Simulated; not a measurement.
`N[SiH](O)S` + CH₃SH → `CS[SiH](O)S` + NH₃  (ligand exchange at the Si–N bond)

Isolated molecules relaxed with PBE0-D4/def2-TZVP; ΔE leaves out vibrations. CCSD(T)/CBS is the MP2 limit (def2-TZVPP, def2-QZVPP) plus CCSD(T) − MP2 in def2-TZVPP, frozen cores. This one scheme is used for every species. Functionals use def2-TZVPP. B3LYP here is the variant with VWN-RPA as its local correlation; programs differ in this. Each species was taken in one conformer, which may not be the lowest.

`N[SiH](O)S`:

Z-matrix (Å, degrees):
```
Si
O 1 1.644
S 1 2.137 2 105.1
N 1 1.696 2 112.5 3 -119.7
H 1 1.483 2 110.7 3 120.7
H 2 0.959 1 117.6 3 -57.1
H 3 1.344 1 94.0 2 174.4
H 4 1.007 1 120.6 2 -81.2
H 4 1.007 1 120.9 2 68.7
```

CH₃SH:

Z-matrix (Å, degrees):
```
C
S 1 1.806
H 1 1.089 2 111.5
H 1 1.089 2 111.5 3 -123.8
H 1 1.090 2 106.2 3 118.1
H 2 1.342 1 97.1 3 61.9
```

`CS[SiH](O)S`:

```xyz
11

C     1.385    1.221    0.709
S    -0.355    0.766    0.986
Si   -0.520   -0.803   -0.429
O    -0.540   -0.331   -1.999
S    -2.362   -1.791   -0.006
H     1.525    1.642   -0.285
H     1.633    1.976    1.454
H     2.039    0.360    0.846
H     0.676   -1.671   -0.342
H    -1.240    0.272   -2.259
H    -2.240   -1.640    1.324
```

NH₃:

Cartesian coordinates in Å:
```
N 0.121 0.247 0.060
H 0.318 -0.047 -0.888
H 0.447 -0.489 0.673
H -0.886 0.289 0.155
```

| level | ΔE (kJ/mol) | difference from CCSD(T)/CBS |
| --- | --- | --- |
| PBE-D4 | -13.0 | -9.4 |
| r2SCAN-D4 | -5.5 | -1.9 |
| B3LYP-D4 | -2.4 | 1.2 |
| ωB97X-V | 0.0 | 3.6 |
| ωB97M-V | -0.3 | 3.3 |
| r2SCAN | -4.2 | -0.6 |
| PBE0 | -4.1 | -0.5 |
| B3LYP | 5.4 | 9.0 |
| HF/def2-TZVPP | 17.0 | 20.6 |
| MP2/def2-TZVPP | -4.7 | -1.1 |
| CCSD/def2-TZVPP | 4.0 | 7.6 |
| CCSD(T)/def2-TZVPP | -0.3 | 3.3 |
| MP2/def2-QZVPP | -6.2 | -2.6 |
| HF/CBS(def2) | 18.2 | 21.8 |
| MP2/CBS(def2) | -8.0 | -4.4 |
| CCSD/CBS(def2) | 0.7 | 4.3 |
| CCSD(T)/CBS | -3.6 | 0 |

Largest T1 diagnostic among the species: 0.011.

The D4 term adds −7.8 kJ/mol with B3LYP and −4.5 kJ/mol with PBE0; it sums over pairs of atoms, weighted by their polarisabilities, and B3LYP, whose exchange is more repulsive, gets the larger term. From PBE to PBE0 (25 % exact exchange), in def2-TZVPP and without D4, ΔE moves by +4.1 kJ/mol.

CCSD(T)/CBS has its own doubt, a few kJ/mol and more with outer-core shells, so smaller differences from it don't rank the levels.

Wall times of runs on species here (4 to 11 atoms): B97M-V/def2-TZVPP single point (3 runs), 0.9 to 13 s each; PBE0-D4/def2-TZVPP single point (4 runs), 0.35 to 4.2 s each; r2SCAN-D4/def2-TZVPP single point (4 runs), 0.65 to 7 s each; wB97M-V/def2-TZVPP single point (4 runs), 1.1 to 18 s each; PBE0-D4/def2-TZVP relaxation (4 runs), 2.4 to 51 s each; CCSD(T)/def2-TZVPP single point (4 runs), 1.4 s to 3.3 min each. They ran on 2 to 4 threads of various AMD EPYC, Arm Neoverse and Intel Xeon processors. The hosts were shared with other jobs. The program was a development build.
